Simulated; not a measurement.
Reactions of `NB(F)[O][GeH3]`.

Calculated with an electronic-structure code (gas phase, PBE0-D4/def2-TZVP geometries, no zero-point term in ΔE). CBS: MP2 limit from def2 TZ/QZ plus the TZ coupled-cluster correction, frozen cores. This one scheme is used for every species. DFT in def2-TZVPP. B3LYP here is the variant with VWN-RPA as its local correlation; programs differ in this. def2 core potentials past Kr. For Ge, Sb outer-core shells are correlated without core-valence functions, which leaves a few kJ/mol of doubt a bond. Scalar relativity is left out up to krypton. One conformer a species, not always the lowest.

```json
{"reaction": "`NB(F)[O][GeH3]` + `C[SiH2]C(=N)N` → `N=[C](N)[GeH3]` + `C[SiH2]OB(N)F`", "B3LYP-D4 (eV)": "-0.56"}
{"reaction": "`NB(F)[O][GeH3]` + `C[SiH2][SiH](O)F` → `C[SiH2]B(N)F` + `O[SiH](F)[O][GeH3]`", "B3LYP-D4 (eV)": "0.00"}
{"reaction": "`NB(F)[O][GeH3]` + `CCO` → `NB(O)F` + `CC[O][GeH3]`", "B3LYP-D4 (eV)": "0.13"}
{"reaction": "`NB(F)[O][GeH3]` + `CSCN` → `NC[S][GeH3]` + `COB(N)F`", "B3LYP-D4 (eV)": "0.36"}
{"reaction": "`NB(F)[O][GeH3]` + NH₃ → `NB(N)F` + `[OH][GeH3]`", "B3LYP-D4 (eV)": "0.43"}
{"reaction": "`NB(F)[O][GeH3]` + `[CH3][SbH2]` → `[GeH3][SbH2]` + `COB(N)F`", "B3LYP-D4 (eV)": "0.45"}
{"reaction": "`NB(F)[O][GeH3]` + `O[SiH](F)F` → `F[SiH](F)[O][GeH3]` + `NB(O)F`", "B3LYP-D4 (eV)": "-0.05"}
{"reaction": "`NB(F)[O][GeH3]` + `CSC[SiH2]O` → `CSCB(N)F` + `O[SiH2][O][GeH3]`", "B3LYP-D4 (eV)": "-0.04"}
{"reaction": "`NB(F)[O][GeH3]` + `C[SiH2][SiH](F)F` → `F[SiH](F)[GeH3]` + `C[SiH2]OB(N)F`", "B3LYP-D4 (eV)": "-0.88"}
{"reaction": "`NB(F)[O][GeH3]` + HCl → `NB(F)Cl` + `[OH][GeH3]`", "B3LYP-D4 (eV)": "0.48"}
```

(1) Give the CCSD(T)/CBS values in the same order. (Estimate.)

Largest T1 diagnostic: 0.013, for `N=[C](N)[GeH3]`.

Results:

(1) The program gave: -0.59, -0.05, 0.12, 0.39, 0.44, 0.55, -0.05, -0.07, -0.90, 0.48 eV.

Wall-clock times of runs on species here (2 to 13 atoms): PBE0-D4/def2-TZVPP single point (27 runs), 0.2 to 6 s each on 2 to 4 threads, plus one NVIDIA H100 GPU for 2 of the runs; PBE0-D4/def2-TZVP vibrational analysis (21 runs), 1.5 s to 4.6 min each on 2 to 4 threads. They ran on various AMD EPYC, Arm Neoverse and Intel Xeon processors (where recorded). Some hosts and some GPUs were shared, and the program was a development build.
